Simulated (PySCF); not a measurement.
**17O chemical shifts**

PySCF 2.14.0 with density-fitted response routines calculation with structure optimised with GFN2-xTB and σ from GIAO-PBE0/pcSseg-1; no relativistic terms, one averaged value for each set of equivalent atoms, one computed conformer, isolated molecule.

Shieldings were converted by a linear fit to measured shifts: 17O: δ = 266.70 − 0.911σ (rms 10.7 ppm, 155 shifts, 12.2 ppm with the 3 outliers that the fit left out vs liquid water, solution or neat liquid). A few per cent of atoms miss by over 2 rms, more outside the fitted compound classes.

Task: Give the 17O shifts of `C=CC[C@@H](C#N)O[SiH3]`.

Result: 
| compound | environment | δ (ppm) |
| --- | --- | --- |
| C=CC[C@@H](C#N)O[SiH3] | oxygen bonded to C, Si | -15.3 |

Task: Order these by 17O shift, lowest first.
A. CC(/C=N\[SiH3])=C/C=O
B. C=C[Si@H](N=C)C(C)=O
C. CC(C)[C@H]1C[C@@H](C(=O)Cl)C1
D. N#CC[C@@H]1CCO[SiH2]1

Result: D (-15.3 ppm, oxygen bonded to C, Si, in a 5-membered ring), C (483.1 ppm, carbonyl oxygen), A (611.5 ppm, aldehyde oxygen), B (733.1 ppm, carbonyl oxygen).

Timing: 5 timed runs behind this (PBE0/pcSseg-1 NMR shielding; inputs of 17 to 23 atoms) took 32 s to 3.2 min of wall time each (median 60 s), on one thread of various AMD EPYC and Arm Neoverse processors (where recorded). Some hosts were shared with other jobs, which can slow a run.
